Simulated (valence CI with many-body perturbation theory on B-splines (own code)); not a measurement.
## Forbidden lines of Ts⁶⁶⁺

Method: configuration interaction combined with many-body perturbation theory (CI+MBPT): five valence electrons over a frozen Dirac-Fock core [Kr] 4d10, radial functions for each j: 7 s, 7 p, 7 d, 7 f, 4 g, 2 h, with the one-electron correlation potential Σ1 (screened to all orders), the two-electron term Σ2, the three-electron term Σ3, Breit, model QED; selected single and double excitations, second order for the rest, scaled by the run's own slope (own B-spline code, finite nucleus).

No measured spectrum was set against this ion. As an estimate, large intervals hold to a few tenths of a per cent, small ones and those within an open d or f shell to about a per cent. Among the levels kept, up to 980 cm⁻¹ of a level comes from second order outside the variational space, and about a tenth of that is noise between levels of different J, which matters for small intervals. Only levels of the ground parity were solved; by the run's estimate the other parity begins above the list, which can be wrong where configurations are misplaced. The start configuration was taken from a lighter ion of the sequence.

Lines 51 to 100 of 120 in falling wavelength, among levels below 2178700 cm⁻¹, chosen from the decays that carry over 1 % of a level's rate. Wavelengths and rates use the calculated energies. Electric multipoles are in the length gauge, E1 and E2 with the static RPA response of the core. Weak lines are less certain than strong ones. Lines between different terms over intervals too small for the method are left out, as are lines whose strength nearly cancels.

Levels are named by their leading jj configuration (3d3/2^4 stands for four electrons in 3d with j = 3/2), which in mixed levels can hold well under half, so a name can repeat and another be missing. Letters in brackets count levels of one name in rising energy.

```tsv
λ vac (Å)	Upper	Lower	Type	A (s⁻¹)	Branch %
258.4	(4f5/2^3 4f7/2^2) J=9/2 [b]	(4f5/2^4 4f7/2) J=7/2 [b]	M1	2.60e+05	16.9
255.5	(4f5/2^3 4f7/2^2) J=13/2 [a]	(4f5/2^4 4f7/2) J=11/2 [a]	M1	6.08e+05	34.6
255.2	(4f5/2^3 4f7/2^2) J=5/2 [c]	(4f5/2^4 4f7/2) J=5/2 [b]	M1	1.71e+05	23.5
252.1	(4f5/2^3 4f7/2^2) J=11/2 [a]	(4f5/2^4 4f7/2) J=9/2 [a]	M1	1.14e+06	58.2
252.0	(4f5/2^4 4f7/2) J=7/2 [a]	(4f5/2^5) J=5/2	M1	2.16e+06	100.0
251.6	(4f5/2^3 4f7/2^2) J=11/2 [d]	(4f5/2^4 4f7/2) J=11/2 [b]	M1	1.69e+05	17.4
250.7	(4f5/2^3 4f7/2^2) J=9/2 [d]	(4f5/2^4 4f7/2) J=9/2 [b]	M1	1.03e+05	6.6
249.6	(4f5/2^3 4f7/2^2) J=11/2 [c]	(4f5/2^4 4f7/2) J=9/2 [b]	M1	4.55e+05	29.9
248.3	(4f5/2^3 4f7/2^2) J=9/2 [c]	(4f5/2^4 4f7/2) J=7/2 [b]	M1	6.37e+05	60.1
247.2	(4f5/2^3 4f7/2^2) J=15/2 [a]	(4f5/2^4 4f7/2) J=15/2	M1	1.68e+06	88.7
242.8	(4f5/2^4 4f7/2) J=5/2 [a]	(4f5/2^5) J=5/2	M1	1.84e+06	100.0
241.8	(4f5/2^3 4f7/2^2) J=3/2 [a]	(4f5/2^4 4f7/2) J=1/2	M1	1.49e+06	57.0
241.1	(4f5/2^3 4f7/2^2) J=1/2 [a]	(4f5/2^4 4f7/2) J=1/2	M1	4.14e+05	15.0
237.4	(4f5/2^4 4f7/2) J=3/2 [a]	(4f5/2^5) J=5/2	M1	1.12e+06	100.0
237.1	(4f5/2^3 4f7/2^2) J=15/2 [b]	(4f5/2^4 4f7/2) J=13/2	M1	8.59e+05	99.9
237.1	(4f5/2^3 4f7/2^2) J=17/2 [a]	(4f5/2^4 4f7/2) J=15/2	M1	1.29e+06	100.0
237.0	(4f5/2^3 4f7/2^2) J=5/2 [a]	(4f5/2^4 4f7/2) J=3/2 [a]	M1	1.17e+06	29.9
236.8	(4f5/2^3 4f7/2^2) J=7/2 [c]	(4f5/2^4 4f7/2) J=9/2 [b]	M1	4.72e+05	47.5
236.5	(4f5/2^3 4f7/2^2) J=13/2 [a]	(4f5/2^4 4f7/2) J=15/2	M1	2.52e+04	1.4
234.4	(4f5/2^3 4f7/2^2) J=9/2 [d]	(4f5/2^4 4f7/2) J=7/2 [b]	M1	2.59e+05	16.5
233.1	(4f5/2^3 4f7/2^2) J=9/2 [a]	(4f5/2^4 4f7/2) J=7/2 [a]	M1	3.48e+06	92.0
231.8	(4f5/2^3 4f7/2^2) J=5/2 [a]	(4f5/2^4 4f7/2) J=5/2 [a]	M1	1.43e+06	36.5
231.2	(4f5/2^3 4f7/2^2) J=13/2 [b]	(4f5/2^4 4f7/2) J=13/2	M1	2.36e+05	24.5
231.1	(4f5/2^3 4f7/2^2) J=11/2 [d]	(4f5/2^4 4f7/2) J=9/2 [b]	M1	7.57e+04	7.8
230.9	(4f5/2^3 4f7/2^2) J=11/2 [b]	(4f5/2^4 4f7/2) J=13/2	M1	9.94e+04	13.9
230.8	(4f5/2^3 4f7/2^2) J=7/2 [b]	(4f5/2^4 4f7/2) J=9/2 [a]	M1	1.07e+06	78.3
229.8	(4f5/2^3 4f7/2^2) J=9/2 [b]	(4f5/2^4 4f7/2) J=9/2 [a]	M1	7.35e+05	47.7
228.6	(4f5/2^3 4f7/2^2) J=5/2 [c]	(4f5/2^4 4f7/2) J=7/2 [b]	M1	2.21e+05	30.2
228.6	(4f5/2^3 4f7/2^2) J=3/2 [a]	(4f5/2^4 4f7/2) J=3/2 [a]	M1	8.70e+05	33.3
228.4	(4f5/2^3 4f7/2^2) J=9/2 [c]	(4f5/2^4 4f7/2) J=11/2 [a]	M1	3.16e+05	29.8
228.4	(4f5/2^3 4f7/2^2) J=7/2 [a]	(4f5/2^4 4f7/2) J=5/2 [a]	M1	2.06e+06	64.8
227.9	(4f5/2^3 4f7/2^2) J=1/2 [a]	(4f5/2^4 4f7/2) J=3/2 [a]	M1	2.34e+06	85.0
227.4	(4f5/2^3 4f7/2^2) J=13/2 [b]	(4f5/2^4 4f7/2) J=11/2 [a]	M1	3.31e+04	3.4
227.1	(4f5/2^3 4f7/2^2) J=11/2 [b]	(4f5/2^4 4f7/2) J=11/2 [a]	M1	5.19e+05	72.4
224.6	(4f5/2^4 4f7/2) J=1/2	(4f5/2^5) J=5/2	E2	3.25e+02	39.4
224.0	(4f5/2^3 4f7/2^2) J=5/2 [a]	(4f5/2^4 4f7/2) J=7/2 [a]	M1	1.28e+06	32.7
223.8	(4f5/2^3 4f7/2^2) J=3/2 [a]	(4f5/2^4 4f7/2) J=5/2 [a]	M1	2.32e+05	8.9
222.2	(4f5/2^3 4f7/2^2) J=7/2 [c]	(4f5/2^4 4f7/2) J=7/2 [b]	M1	4.54e+05	45.6
222.0	(4f5/2^3 4f7/2^2) J=13/2 [c]	(4f5/2^4 4f7/2) J=11/2 [a]	M1	4.94e+05	90.1
221.8	(4f5/2^3 4f7/2^2) J=9/2 [c]	(4f5/2^4 4f7/2) J=9/2 [a]	M1	1.86e+04	1.8
220.8	(4f5/2^3 4f7/2^2) J=7/2 [a]	(4f5/2^4 4f7/2) J=7/2 [a]	M1	7.99e+05	25.1
220.6	(4f5/2^3 4f7/2^2) J=11/2 [b]	(4f5/2^4 4f7/2) J=9/2 [a]	M1	6.56e+04	9.2
217.2	(4f5/2^3 4f7/2^2) J=5/2 [b]	(4f5/2^4 4f7/2) J=3/2 [a]	M1	5.46e+05	21.8
217.0	(4f5/2^3 4f7/2^2) J=19/2	(4f5/2^4 4f7/2) J=15/2	E2	8.62e+01	11.4
216.6	(4f5/2^3 4f7/2^2) J=9/2 [d]	(4f5/2^4 4f7/2) J=11/2 [a]	M1	6.15e+05	39.1
215.8	(4f5/2^3 4f7/2^2) J=11/2 [c]	(4f5/2^4 4f7/2) J=11/2 [a]	M1	1.03e+05	6.8
215.6	(4f5/2^4 4f7/2) J=9/2 [a]	(4f5/2^5) J=5/2	E2	2.02e+02	4.4
215.3	(4f5/2^3 4f7/2^2) J=3/2 [b]	(4f5/2^4 4f7/2) J=1/2	M1	1.92e+05	15.5
213.6	(4f5/2^3 4f7/2^2) J=17/2 [b]	(4f5/2^4 4f7/2) J=15/2	M1	2.02e+03	96.9
212.9	(4f5/2^3 4f7/2^2) J=5/2 [b]	(4f5/2^4 4f7/2) J=5/2 [a]	M1	1.59e+06	63.5
```

The calculation behind this took 4.1 min of wall time on one thread of Intel Xeon at 2.3 GHz. The host was shared, so the time is rough.
